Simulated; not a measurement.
Task: Spin polarisation of the 5f12 shell in Fm. Start: [Rn] 5f(up 6, down 6) 7s2; electrons of 5f are moved from spin down to spin up, other shells keep equal spins. All-electron calculation, scalar-relativistic Kohn-Sham, BLYP, spin-polarised, spherical densities, point nucleus. Program: a radial shooting solver on a logarithmic mesh with Libxc functionals. Estimate the energy gained and the exchange splitting at a moment of 2 Bohr magnetons.

Result: At moment 2 the spin-polarisation energy is -0.560 eV and the 5f exchange splitting 1.119 eV, that is 0.559 eV per Bohr magneton; E = -I m^2/4 would give I = 0.560 eV.

Run times: of two timed runs behind this, the shorter took 0.43 s of wall time and the longer 0.52 s, on one thread (processor not recorded).
